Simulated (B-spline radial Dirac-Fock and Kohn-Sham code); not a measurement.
Level of theory: Dirac-Fock energy differences between relaxed states, corrected for Breit and QED terms; a radial B-spline solver. Correlation and solid-state effects are left out.

Question: An atom or ion in its tabulated ground configuration has these computed binding energies (the last is its least bound level). Which is it?

```
level  binding energy (eV)
    K              40738.1
   L1               6849.5
   M1               1729.0
   M3               1475.7
   N1                567.5
   N2                502.6
 N4,5                374.2
```

Answer: Ce¹⁴⁺: Z = 58 with 44 electrons, [Kr] 4d8. The hydrogen-like estimate √(E/Ry) = 54.7 for the K level lies 3.3 below Z (screening lowers it, relativity raises it); the outermost level, at 374.2 eV, fixes the charge.

Question: An atom or ion in its tabulated ground configuration has these computed binding energies (the last is its least bound level). Which is it?

```
level  binding energy (eV)
   2s              33876.4
   3s               9105.8
4f5/2                923.0
   5s                728.6
5p3/2                476.3
5d5/2                306.2
6p3/2                127.7
```

Answer: Bh⁷⁺: Z = 107 with 100 electrons, [Rn] 5f14.
